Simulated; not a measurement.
Reactions of `B[Se]CF`.

Isolated molecules relaxed with PBE0-D4/def2-TZVP; ΔE leaves out vibrations. CBS: MP2 limit from def2 TZ/QZ plus the TZ coupled-cluster correction, frozen cores. This one scheme is used for every species. DFT in def2-TZVPP. B3LYP here is the variant with VWN-RPA as its local correlation; programs differ in this. For Ge, Se outer-core shells are correlated without core-valence functions, which leaves a few kJ/mol of doubt a bond. Scalar relativity is left out up to krypton. One conformer a species, not always the lowest.

```
                                                             reaction  ωB97X-V (kJ/mol)  MP2/CBS(def2) (kJ/mol)  B3LYP-D4 (kJ/mol)  r2SCAN-D4 (kJ/mol)
`B[Se]CF` + `C[SiH2][GeH2][SH]` → `B[Se][SiH2]C` + `F[CH2][GeH2][SH]`               -56                     -64                -51                 -52
                                                `B[Se]CF` → `C[Se]BF`              -211                    -225               -212                -215
                                  `B[Se]CF` + `BC` → `CB[Se]CF` + BH₃                 5                       1                  5                   7
                                    `B[Se]CF` + CH₄ → `B[Se]CC` + H–F               -39                     -66                -37                 -37
                        `B[Se]CF` + `F[SiH3]` → `B[Se][SiH2]F` + `CF`               -98                    -107                -98                -100
                       `B[Se]CF` + `C[SiH3]` → `FCC[SiH3]` + `B[SeH]`                -7                      -2                 -2                  -1
             `B[Se]CF` + `O[SiH2][SeH]` → `FCO[SiH2][SeH]` + `B[SeH]`                -2                      11                  1                   3
                                  `B[Se]CF` + `CC` → `B[Se]CC` + `CF`                -2                     -10                 -2                   0
                        `B[Se]CF` + `CB(O)CO` → `BB(C)O` + `OC[Se]CF`               138                     147                138                 142
                      `B[Se]CF` + `[SiH3]Cl` → `B[Se][SiH2]Cl` + `CF`               -95                    -108                -97                 -97
```

Task: Give the CCSD(T)/CBS values in the same order. (An estimate is asked.)

Result: the program gave: -58, -216, 4, -56, -103, -5, 5, -7, 144, -101 kJ/mol.

Largest T1 diagnostic: 0.013, for `B[SeH]`.

Wall times of runs on species here (2 to 12 atoms): PBE0-D4/def2-TZVPP single point (25 runs), 0.15 to 5.5 s each; B3LYP-D4/def2-TZVPP single point (25 runs), 0.25 to 8 s each; r2SCAN-D4/def2-TZVPP single point (25 runs), 0.5 to 8 s each; PBE0-D4/def2-TZVP vibrational analysis (15 runs), 1.2 s to 3.3 min each; PBE0-D4/def2-TZVP relaxation (25 runs), 0.76 s to 1.9 min each; CCSD(T)/def2-TZVPP single point (25 runs), 0.25 s to 9.1 min each. They ran on 2 to 4 threads of various Arm Neoverse and Intel Xeon processors (where recorded). Some hosts were shared, so the times are rough. The program was a development build.
